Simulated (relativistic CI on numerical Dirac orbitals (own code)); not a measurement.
# Fl57+: q coefficients and field-shift factors

These numbers are calculated, not measured: Dirac-Coulomb-Breit CI, separate exchange-only KLI orbitals for each configuration, derivatives by finite differences, unscaled Slater integrals, QED left out (own radial code, finite nucleus).

CI space (outside the closed core [Ar] 3d10): 4s²4p⁶4d¹⁰4f¹¹, 4s²4p⁶4d⁹4f¹², 4s²4p⁶4d⁸4f¹³, 4s²4p⁶4d¹⁰4f¹⁰5s, 4s²4p⁶4d¹⁰4f⁹5s², 4s²4p⁵4d¹⁰4f¹², 4s²4p⁴4d¹⁰4f¹³, 4s4p⁶4d¹⁰4f¹². Levels of other configurations are missing.

With x = (α/α₀)² − 1 an excitation energy changes as ω = ω₀ + qx; K = 2q/ω₀ is the relative enhancement. Terms are leading LS components, so labels can repeat. The field-shift factor is F = δν/δ⟨r²⟩ for the transition from the lowest level.

Lowest level 4s²4p⁶4d¹⁰4f¹¹ ⁴I°15/2.

```tsv
Level	ω₀ (cm⁻¹)	q (cm⁻¹)	K	F (GHz/fm²)
4s²4p⁶4d¹⁰4f¹¹ ²G°9/2	49204	798.8	0.0325	3.82
4s²4p⁶4d¹⁰4f¹¹ ²H°11/2	71740	2962	0.0826	6.95
4s²4p⁶4d¹⁰4f¹¹ ²P°3/2	82116	3489	0.085	7.6
4s²4p⁶4d¹⁰4f¹¹ ²D°5/2	148236	9091	0.123	15.5
4s²4p⁶4d¹⁰4f¹¹ ²F°7/2	184862	13800	0.149	21.3
4s²4p⁶4d¹⁰4f¹¹ ⁴I°13/2	330239	318000	1.93	148
4s²4p⁶4d¹⁰4f¹¹ ²H°9/2	378035	319900	1.69	152
4s²4p⁶4d¹⁰4f¹¹ ²H°11/2	390503	317300	1.62	153
4s²4p⁶4d¹⁰4f¹¹ ⁴F°7/2	395540	320400	1.62	154
4s²4p⁶4d¹⁰4f¹¹ ²K°15/2	400809	307900	1.54	151
4s²4p⁶4d¹⁰4f¹¹ ⁴S°3/2	404408	323100	1.6	155
4s²4p⁶4d¹⁰4f¹¹ ⁴G°9/2	427893	322700	1.51	157
4s²4p⁶4d¹⁰4f¹¹ ²D°5/2	434104	318500	1.47	156
```

At this charge energies of transitions that change n are usually good to better than 1 %, and those within a shell (Δn = 0) to a few per cent.
